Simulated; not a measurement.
Results of a calculation; reference values are marked as such.
Species: the hassium ion Hs+. Configuration: [Rn] 5f14 6d5 7s2.

Code: a radial shooting solver on a logarithmic mesh with Libxc functionals. Model: scalar-relativistic Kohn-Sham, r2SCAN, spin-polarised, spherical densities, finite nucleus; open shells are filled with parallel spins first (spin-orbit coupling, left out, can overturn this in heavy ions); meta-GGA in the generalised Kohn-Sham scheme; Fermi nuclear charge, rms radius 5.97 fm (estimated from 0.836 A^(1/3) + 0.57 fm); hard spherical wall at 6 bohr.

Energy parts (eV):
total: -1157309.30
kinetic: 1486518.43
electron-nucleus: -3042889.91
Hartree: 416367.18
exchange-correlation: -17305.01

Orbitals (lengths in bohr, moments of r in powers of bohr; r(90%) holds 90 % of the orbital's charge):
orbital,occ.,eigenvalue (eV),r(90%)
1s down,1,-174310.6,0.0199
1s up,1,-174310.6,0.0199
2s up,1,-34905.26,0.0696
2s down,1,-34905.05,0.0696
2p up,3,-26892.70,0.0717
2p down,3,-26892.51,0.0717
3s up,1,-9279.210,0.169
3s down,1,-9279.187,0.169
3p up,3,-7123.965,0.185
3p down,3,-7123.937,0.185
3d up,5,-5707.428,0.175
3d down,5,-5707.313,0.175
4s up,1,-2605.878,0.350
4s down,1,-2605.750,0.350
4p up,3,-1905.890,0.391
4p down,3,-1905.806,0.391
4d up,5,-1363.820,0.413
4d down,5,-1363.697,0.413
4f up,7,-845.8720,0.408
4f down,7,-845.7400,0.408
5s up,1,-654.0515,0.688
5s down,1,-653.6327,0.688
5p up,3,-425.6444,0.794
5p down,3,-425.3141,0.794
5d up,5,-231.7849,0.920
5d down,5,-231.5220,0.919
6s up,1,-116.3865,1.46
6s down,1,-115.0537,1.44
6p up,3,-59.0301,1.87
6p down,3,-55.9432,1.83
5f up,7,-53.4371,1.23
5f down,7,-52.8107,1.21
7s up,1,-16.7490,3.58
6d up,5,-15.4830,2.89
7s down,1,-13.8657,3.79
6d down,0,-11.4624,3.06
7p up,0,-6.1343,4.38
7p down,0,-4.8111,4.42
7d up,0,4.6840,4.92
6f up,0,5.9524,4.73
7d down,0,6.7039,4.86
6f down,0,8.3524,4.70

The highest occupied level is 7s down at -13.866 eV. The electron density at the nucleus is 2.82e+07 e/bohr^3 (large components only). The spin density at the nucleus is 53.5 e/bohr^3 (1s 1.0, 2s -16.3, 3s 8.7, 4s 18.0, 5s 0.3, 6s -244.3, 7s 286.1).

Cost: the run behind this needed 0.26 s (wall time) on one thread (processor not recorded).
